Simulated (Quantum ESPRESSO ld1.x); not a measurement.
Species: U86+. Configuration: [He] 2s2 2p2. All-electron calculation, scalar-relativistic Kohn-Sham, LDA (Slater exchange, Perdew-Zunger correlation), spin-polarised, spherical densities, point nucleus; open shells are filled with parallel spins first. Program: ld1.x of Quantum ESPRESSO 7.5.

Normalised radial functions P(r) = r R(r), r in bohr:

```
   r/bohr * 2p down (the largest magnitude, 4.27, reaches the edge; | marks zero)
0.0008676 *
 0.000955 *
 0.001043 |*
 0.001148 |*
 0.001264 |*
  0.00138 |*
 0.001519 |*
 0.001672 |*
 0.001826 |*
  0.00201 | *
 0.002212 | *
 0.002416 | *
 0.002659 |  *
 0.002904 |  *
 0.003196 |  *
 0.003518 |   *
 0.003842 |   *
 0.004229 |    *
 0.004655 |     *
 0.005083 |      *
 0.005596 |       *
 0.006159 |        *
 0.006726 |         *
 0.007404 |           *
 0.008085 |            *
 0.008899 |              *
 0.009796 |                *
   0.0107 |                  *
  0.01177 |                     *
  0.01296 |                        *
  0.01415 |                          *
  0.01558 |                             *
  0.01701 |                                *
  0.01873 |                                    *
  0.02061 |                                       *
  0.02251 |                                          *
  0.02478 |                                             *
  0.02727 |                                                *
  0.02978 |                                                  *
  0.03278 |                                                    *
  0.03609 |                                                     *
  0.03941 |                                                      *
  0.04338 |                                                      *
  0.04737 |                                                     *
  0.05214 |                                                   *
   0.0574 |                                               *
  0.06268 |                                            *
  0.06899 |                                       *
  0.07594 |                                  *
  0.08293 |                             *
  0.09128 |                        *
   0.1005 |                  *
   0.1097 |              *
   0.1208 |          *
   0.1319 |       *
   0.1452 |    *
   0.1598 |  *
   0.1745 | *
   0.1921 |*
```

2p down (empty): eigenvalue -27835 eV, 0 radial nodes, <r> = 0.0515 bohr, 90 % of the charge inside 0.0837 bohr.

Time and hardware: the calculation behind this took 0.54 s of wall time on one thread (processor not recorded).
